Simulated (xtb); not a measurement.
A geometry relaxed with GFN2-xTB in xtb 6.7.1, charge 0, multiplicity 2:

```xyz
5

O     -1.8346    -0.4171    -0.0613
In     0.0311    -0.8648    -0.7404
O      1.2912     0.4667     0.1204
H     -1.7225     0.3315     0.5258
H      2.2349     0.4837    -0.0229
```

Question: Write the SMILES and the bond lengths and angles.

Answer: `[OH][In][OH]`
Bonded distances (Å): O1–In2 2.035, O1–H4 0.958, In2–O3 2.025, O3–H5 0.955. Bond angles (°): In2–O1–H4 105.6, O1–In2–O3 106.5, In2–O3–H5 124.3.
